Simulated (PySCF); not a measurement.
Compound: C2H7FOSi2.
Numbering: `[F:1]/[CH:2]=[CH:3]\[SiH2:4][O:5][SiH3:6]` (hydrogens: H7 on C2; H8 on C3; H9, H10 on Si4; H11, H12, H13 on Si6)

Method: PySCF 2.14.0, PBE0-D3(BJ)/def2-SVP geometry optimisation, gas phase; density fitting, grid level 1; the optimiser is geomeTRIC in internal coordinates, started from a GFN2-xTB structure with every atom displaced at random (about 0.01 Å).

Step 2: E = -22684.2201 eV
```
atom  x, y, z in Å  |  force x, y, z in eV/Å
F1      3.4297   -0.1509    0.7581   -0.734  -0.023   0.003
C2      2.8061   -0.0664   -0.4226    0.698   0.050  -0.445
C3      1.4934   -0.0809   -0.6372    0.045  -0.030   0.592
Si4     0.2182   -0.2267    0.7217   -0.070   0.016  -0.072
O5     -1.2878   -0.1859    0.0435    0.050  -0.036  -0.002
Si6    -2.7038    0.2300   -0.6864   -0.001   0.005   0.008
H7      3.5627    0.0168   -1.2096   -0.045   0.019  -0.157
H8      1.1828    0.0031   -1.6830    0.034  -0.013   0.003
H9      0.3757   -1.5239    1.4396    0.000   0.022   0.041
H10     0.3574    0.9058    1.6840    0.012  -0.020   0.036
H11    -2.9263   -0.6438   -1.8766    0.005   0.010  -0.002
H12    -3.8373    0.0497    0.2678    0.003   0.004  -0.003
H13    -2.6650    1.6563   -1.1321    0.002  -0.002  -0.001
```

Step 3: E = -22684.2518 eV
```
atom  x, y, z in Å  |  force x, y, z in eV/Å
F1      3.3342   -0.1657    0.7965   -0.338  -0.001  -0.070
C2      2.8054   -0.0709   -0.4286    0.295   0.033  -0.103
C3      1.4966   -0.0777   -0.6651    0.095   0.010   0.253
Si4     0.2338   -0.2195    0.7043   -0.174  -0.013  -0.125
O5     -1.2786   -0.1805    0.0403    0.028  -0.009  -0.027
Si6    -2.7036    0.2298   -0.6754    0.070  -0.040   0.040
H7      3.6000    0.0138   -1.1770   -0.028   0.000  -0.091
H8      1.1922    0.0131   -1.7126    0.008  -0.020   0.020
H9      0.3838   -1.5202    1.4135    0.045   0.009   0.077
H10     0.3700    0.9158    1.6602    0.052  -0.005   0.066
H11    -2.9310   -0.6523   -1.8561   -0.016   0.002  -0.041
H12    -3.8219    0.0445    0.2927   -0.035   0.010   0.013
H13    -2.6751    1.6532   -1.1256   -0.002   0.024  -0.012
```

**Question.** Estimate the geometry and energy of step 4. (The exact step hangs on the optimiser's Hessian estimate; all steps are aligned on step 3, rigid shifts and turns removed.)

**Answer.** E = -22684.2598 eV, largest force 0.175 eV/Å
```
atom  x, y, z in Å  |  force x, y, z in eV/Å
F1      3.3284   -0.1549    0.7810   -0.017   0.008  -0.053
C2      2.8094   -0.0645   -0.4465    0.011  -0.008   0.174
C3      1.4955   -0.0807   -0.6468    0.003   0.027  -0.075
Si4     0.2279   -0.2264    0.7197    0.019   0.012  -0.042
O5     -1.2792   -0.1883    0.0450    0.040  -0.038  -0.003
Si6    -2.6960    0.2290   -0.6820   -0.016   0.006  -0.001
H7      3.5915    0.0203   -1.2089   -0.021   0.000  -0.011
H8      1.1769    0.0042   -1.6897   -0.050  -0.015  -0.031
H9      0.3902   -1.5226    1.4395   -0.004   0.029   0.027
H10     0.3699    0.9071    1.6815    0.006  -0.028   0.017
H11    -2.9240   -0.6456   -1.8712    0.011   0.014   0.004
H12    -3.8285    0.0506    0.2747    0.013   0.005  -0.008
H13    -2.6562    1.6552   -1.1292    0.003  -0.011   0.002
```

The energy changes by -0.0080 eV. The first-order estimate −F·Δx gives -0.0181 eV and the mean of the old and new forces, exact on a quadratic surface, -0.0080 eV. The step makes an angle of 67° with the force vector and moves no atom by more than 0.034 Å.

What follows is the cost of the whole optimisation. The run took 1.7 min on an Arm Neoverse V1 with one thread, no GPU, shared host, and the process peaked at 0.53 GiB of memory.
